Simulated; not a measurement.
Molecule: TeCl2 (charge 0, triplet). 
Structure (B3LYP-D3(BJ)/def2-TZVP minimum search):
```
Te
Cl 1 2.3240
Cl 1 2.6583 2 87.99
```
Charge 0, spin multiplicity 3.

Parts of the frozen-core correlation energy in def2-SVPD (hartree). Frozen orbitals: 19; correlated occupied orbitals by spin: 11 and 9; virtual: 59 and 61.

| term | value |
|---|---|
| reference (HF) | -1185.70073 |
| MP2 opposite-spin | -0.27222 |
| MP2 same-spin | -0.10390 |
| CCSD correlation | ___ |
| (T) | -0.01400 |
| T1 diagnostic | 0.024 |
| largest doubles amplitude | ___ |
| <S^2> of the reference | ___ |

Complete the blanks.


- CCSD correlation, value: -0.41099
- largest doubles amplitude, value: 0.044
- <S^2> of the reference, value: 2.040
